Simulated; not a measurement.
Values are calculated unless marked as measured or tabulated.
Species: K+. Configuration: [He] 2s2 2p5 3s2 3p6 4p1 (not the ground configuration). Level of theory: Dirac Kohn-Sham, RPBE, spin-unpolarised, spherical densities, finite nucleus; open shells fill j = l - 1/2 first; Fermi nuclear charge, rms radius 3.4349 fm (a radial shooting solver on a logarithmic mesh with Libxc functionals).

Spin-orbit splittings of the eigenvalues, e(l+1/2) - e(l-1/2), with zeta = 2 splitting/(2l+1) and mean radii in bohr:

| shell | occ. | splitting (eV) | zeta (eV) | <r> j=l-1/2 | <r> j=l+1/2 |
|---|---|---|---|---|---|
| 2p | 5 | 3.051 | 2.034 | 0.3396 | 0.3419 |
| 3p | 6 | 0.3365 | 0.2244 | 1.280 | 1.287 |
| 4p | 1 | 0.02600 | 0.01733 | 4.439 | 4.454 |

The calculation behind this took 0.08 s of wall time on one thread (processor not recorded).
